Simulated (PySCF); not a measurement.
Isomers of C5H7F3O, mass 140.045 u with the commonest isotopes. Theory: B3LYP/def2-SVPD in PySCF (dipole) on a GFN2-xTB geometry, gas phase. One conformer each, none proved a minimum here; rigid rotors.

Problem. Order these by rotational constant A, smallest first.
A. `[CH3:1][O:2][C@H:3]([CH3:4])[C:5]([F:6])=[C:7]([F:8])[F:9]` with C1–O2–C3–C4 -167°, O2–C3–C5–F6 75°
B. `[F:1][CH2:2][C@@:3]1([F:4])[CH2:5][C@@H:6]([F:7])[CH2:8][O:9]1` with F1–C2–C3–F4 -83°, C2–C3–C5–C6 142°, C3–C5–C6–F7 -118°, C5–C6–C8–O9 -19°, C6–C8–O9–C3 33°
C. `[CH2:1]=[CH:2][C@H:3]([CH2:4][OH:5])[C:6]([F:7])([F:8])[F:9]` with C1–C2–C3–C4 -119°, C2–C3–C4–O5 60°, C3–C4–O5–H 62°
D. `[CH2:1]=[CH:2][C@:3]([CH3:4])([F:5])[O:6][CH:7]([F:8])[F:9]` with C1–C2–C3–C4 -78°, C2–C3–O6–C7 60°, C3–O6–C7–F8 -97°
E. `[F:1][CH2:2][C@@H:3]1[CH2:4][O:5][C@H:6]1[CH:7]([F:8])[F:9]` with F1–C2–C3–C4 47°, O5–C6–C7–F8 -170°

Solution. C (2052 MHz), A (2107 MHz), D (2250 MHz), E (2504 MHz), B (2666 MHz).

Problem. Order these by rotational constant B, largest first.
A. `[CH2:1]=[CH:2][C@:3]([CH3:4])([F:5])[O:6][CH:7]([F:8])[F:9]` with C1–C2–C3–C4 -78°, C2–C3–O6–C7 60°, C3–O6–C7–F8 -97°
B. `[F:1][CH2:2][C@@:3]1([F:4])[CH2:5][C@@H:6]([F:7])[CH2:8][O:9]1` with F1–C2–C3–F4 -83°, C2–C3–C5–C6 142°, C3–C5–C6–F7 -118°, C5–C6–C8–O9 -19°, C6–C8–O9–C3 33°
C. `[F:1][CH2:2][C@@H:3]1[CH2:4][O:5][C@H:6]1[CH:7]([F:8])[F:9]` with F1–C2–C3–C4 47°, O5–C6–C7–F8 -170°

Solution. A (1324 MHz), B (1181 MHz), C (1118 MHz).

Problem. Order these by radius of gyration √(Σ m r²/M), largest first.
A. `[CH2:1]=[CH:2][C@:3]([CH3:4])([F:5])[O:6][CH:7]([F:8])[F:9]` with C1–C2–C3–C4 -78°, C2–C3–O6–C7 60°, C3–O6–C7–F8 -97°
B. `[F:1][CH2:2][C@@H:3]1[CH2:4][O:5][C@H:6]1[CH:7]([F:8])[F:9]` with F1–C2–C3–C4 47°, O5–C6–C7–F8 -170°
C. `[CH2:1]=[CH:2][C@H:3]([CH2:4][OH:5])[C:6]([F:7])([F:8])[F:9]` with C1–C2–C3–C4 -119°, C2–C3–C4–O5 60°, C3–C4–O5–H 62°

Solution. B (2.063 Å), C (2.031 Å), A (1.983 Å).

```
                  SMILES  point group  Ia (u·Å²)  Ib (u·Å²)  Ic (u·Å²)      κ  μa (D)  μb (D)  μc (D)
     C=C[C@](C)(F)OC(F)F           C1     224.65     381.62     494.60  -0.51    2.76    1.04    0.18
  FC[C@@H]1CO[C@H]1C(F)F           C1     201.81     452.15     538.55  -0.77    0.85    0.03    1.40
    C=C[C@H](CO)C(F)(F)F           C1     246.24     386.83     522.02  -0.38    1.37    0.25    1.37
FC[C@@]1(F)C[C@@H](F)CO1           C1     189.58     427.83     500.81  -0.79    1.14    0.54    0.09
        C=C(CO)C(F)(F)CF           C1     241.63     383.36     478.03  -0.50    4.40    0.31    0.83
    CO[C@H](C)C(F)=C(F)F           C1     239.80     423.81     522.52  -0.60    0.72    0.98    1.14
```

Timing: 6 timed runs behind this (TDDFT B3LYP/def2-SVPD; inputs of 16 atoms) took 36 s to 1.8 min of wall time each (median 1.7 min), on one thread of Arm Neoverse N1 or Intel Xeon 6975P-C (where recorded). Some hosts were shared, so the times are rough.
